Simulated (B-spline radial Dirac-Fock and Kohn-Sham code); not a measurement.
## Binding energies of Ac⁶⁸⁺

System: actinium as Ac⁶⁸⁺ in the configuration 1s2 2s2 2p6 3s2 3p6 3d3; nuclear rms radius 5.6697 fm (A = 227).

The computed values come from a radial B-spline solver: ΔSCF Dirac-Fock with Breit, self-energy and vacuum polarisation, finite nucleus, configuration average. The model has no electron correlation. Energies are counted from the vacuum level.

All terms are in eV, carry their sign (relaxation lowers the binding energy) and add up to the binding energy; ⟨r⟩ is the mean radius of the orbital in the initial state.

```tsv
subshell	−ε (Koopmans)	relaxation	Breit	self-energy	vacuum polarisation	binding energy	⟨r⟩ (bohr)
K	112846.3	-44.88	-428.97	-299.23	71.24	112144.5	0.014
L1	25179.7	-12.23	-52.97	-48.65	11.07	25076.9	0.059
L2	24456.1	-15.96	-85.18	-3.78	1.16	24352.3	0.048
L3	21159.2	-12.39	-45.96	-4.66	-0.30	21095.8	0.058
M1	9659.4	-1.69	-12.48	-12.71	2.85	9635.4	0.147
M2	9356.9	-2.16	-20.24	-1.47	0.36	9333.4	0.138
M3	8508.8	-1.61	-10.79	-1.54	-0.08	8494.8	0.153
M4,5	8030.1	-2.21	-6.61	0.28	-0.09	8021.5	0.135
```

For the deepest level, K (1s), the Breit terms make up -0.383 % of the binding energy, QED -0.203 % and orbital relaxation -0.040 %.

Spin-orbit splittings: 2p 3256.5 eV, 3p 838.6 eV.

Going to the tabulated ground configuration of the next ion removes an electron from M4,5 (3d), computed at 8021.5 eV. NIST lists 8120 ± 50 eV as the ionisation energy of this species (theoretical), +98.53 eV from the computed value. Where a p, d or f shell is open in either ion the computed value averages over both j values and all terms, while the table refers to the lowest levels; that difference holds spin-orbit splitting (largest in heavy or highly charged ions), term energies where several electrons share open shells, and correlation, and it can reach 10 % or more.
